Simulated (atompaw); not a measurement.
# Plane-wave convergence, PAW (atompaw) potential for Ga (Z = 31)

- Element: Ga (Z = 31)
- Generator: atompaw 4.2.0.5
- Type: PAW
- Functional: PBE
- Relativity: scalar-relativistic
- Frozen core: [Ar]
- Valence charge: 13
- Reference configuration: 3d10 4s1.5 4p1.5
- Partial waves: 4s (bound): rc 2.30 bohr; 4s channel at 0.85 Ry: rc 1.90 bohr; 4p (bound): rc 2.30 bohr; 4p channel at 0.7 Ry: rc 2.30 bohr; 3d (bound): rc 1.05 bohr; 3d channel at 3.05 Ry: rc 1.05 bohr
- Local potential: troulliermartins scheme with l = 3 at 0 Ry, radius 2.30 bohr
- Core correction: smooth core density matched at 1.60 bohr
- Augmentation charge: gaussian compensation charge, radius 2.15 bohr; PAW radius 2.30 bohr; waves and projectors: custom rrkj gramschmidtortho

The pseudo-atom Hamiltonian at the reference potential is diagonalised in spherical Bessel functions j_l(qr) that vanish at 20 bohr, with q² up to the cutoff. All-electron valence levels (Ry): 4s -0.6997, 4p -0.2190, 3d -1.4790.

How do the lowest levels (Ry) of each channel move with the cutoff, and are there ghosts?

```csv
cutoff (Ry),s #1,p #1,p #2,d #1,f #1,f #2,Σ f·Δε (mRy)
8,-0.6996,-0.2182,0.0217,0.0437,0.1021,0.2237,15228.3
18,-0.6998,-0.2190,0.0216,0.0254,0.1021,0.2237,15043.9
30,-0.6998,-0.2190,0.0216,-0.5377,0.1021,0.2237,9412.8
50,-0.6998,-0.2190,0.0216,-1.3192,0.1021,0.2237,1597.8
80,-0.6998,-0.2190,0.0216,-1.4672,0.1021,0.2237,118.1
120,-0.6998,-0.2190,0.0216,-1.4777,0.1021,0.2237,13.3
180,-0.6998,-0.2190,0.0216,-1.4788,0.1021,0.2237,1.5
300,-0.6998,-0.2190,0.0216,-1.4790,0.1021,0.2237,0.2
400,-0.6998,-0.2190,0.0216,-1.4790,0.1021,0.2237,0.0
```

Result: no extra level below or beside the all-electron valence levels (s, p, d, f tested); 10 mRy is reached at 140 Ry and 1 mRy at 230 Ry.

The atompaw run behind this took 7.5 s (wall time) on one thread (processor not recorded).
